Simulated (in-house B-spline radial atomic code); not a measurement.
Response of the nobelium ion No²⁺ as one setting changes: the radius of a hard wall (bohr). Method: LDA VWN5. A dash marks a strongly mixed or unbound state. A box has no continuum, so excitations may lie above minus the highest level. Computed with a B-spline radial code for spherical atoms: linear response of the closed shell [Rn] 5f14 with the functional's adiabatic kernel; scalar-relativistic (spin-free one-electron X2C), finite nucleus, no spin-orbit coupling, no double excitations, S, P, D and F terms only; shells from n = 4 respond. Only terms of natural parity with L up to 3 were computed.

Spin-orbit coupling is strong here, so these LS terms don't match observed levels.

```json
{"radius of a hard wall (bohr)": "2.5", "lowest 1P (eV)": "5f → 6d 26.079", "lowest 3P, Tamm-Dancoff (eV)": "5f → 6d 21.860", "minus highest occupied level (eV)": "4.817", "α (bohr³)": "3.321"}
{"radius of a hard wall (bohr)": "3", "lowest 1P (eV)": "5f → 6d 17.632", "lowest 3P, Tamm-Dancoff (eV)": "5f → 6d 14.208", "minus highest occupied level (eV)": "14.609", "α (bohr³)": "4.847"}
{"radius of a hard wall (bohr)": "3.5", "lowest 1P (eV)": "5f → 6d 13.846", "lowest 3P, Tamm-Dancoff (eV)": "5f → 6d 10.974", "minus highest occupied level (eV)": "18.492", "α (bohr³)": "6.178"}
{"radius of a hard wall (bohr)": "4", "lowest 1P (eV)": "5f → 6d 11.868", "lowest 3P, Tamm-Dancoff (eV)": "5f → 6d 9.373", "minus highest occupied level (eV)": "20.031", "α (bohr³)": "7.179"}
{"radius of a hard wall (bohr)": "4.5", "lowest 1P (eV)": "5f → 6d 10.750", "lowest 3P, Tamm-Dancoff (eV)": "5f → 6d 8.516", "minus highest occupied level (eV)": "20.634", "α (bohr³)": "7.846"}
{"radius of a hard wall (bohr)": "5.5", "lowest 1P (eV)": "?", "lowest 3P, Tamm-Dancoff (eV)": "?", "minus highest occupied level (eV)": "?", "α (bohr³)": "?"}
{"radius of a hard wall (bohr)": "6.5", "lowest 1P (eV)": "?", "lowest 3P, Tamm-Dancoff (eV)": "?", "minus highest occupied level (eV)": "?", "α (bohr³)": "?"}
{"radius of a hard wall (bohr)": "8", "lowest 1P (eV)": "5f → 6d 9.258", "lowest 3P, Tamm-Dancoff (eV)": "5f → 6d 7.518", "minus highest occupied level (eV)": "21.010", "α (bohr³)": "8.698"}
{"radius of a hard wall (bohr)": "10", "lowest 1P (eV)": "5f → 6d 9.238", "lowest 3P, Tamm-Dancoff (eV)": "5f → 6d 7.510", "minus highest occupied level (eV)": "21.011", "α (bohr³)": "8.702"}
{"radius of a hard wall (bohr)": "15", "lowest 1P (eV)": "5f → 6d 9.237", "lowest 3P, Tamm-Dancoff (eV)": "5f → 6d 7.510", "minus highest occupied level (eV)": "21.011", "α (bohr³)": "8.702"}
```

(1) What belongs in the row for 6.5?

(2) What belongs in the row for 5.5?

Results:

(1) lowest 1P (eV): 5f → 6d 9.383; lowest 3P, Tamm-Dancoff (eV): 5f → 6d 7.582; minus highest occupied level (eV): 21.003; α (bohr³): 8.651.

(2) lowest 1P (eV): 5f → 6d 9.723; lowest 3P, Tamm-Dancoff (eV): 5f → 6d 7.791; minus highest occupied level (eV): 20.956; α (bohr³): 8.474.

Cost: 10 timed runs behind this took 5.7 to 9.8 s of wall time each (median 7 s), on one thread of Arm Neoverse N1. The hosts were shared with other jobs.
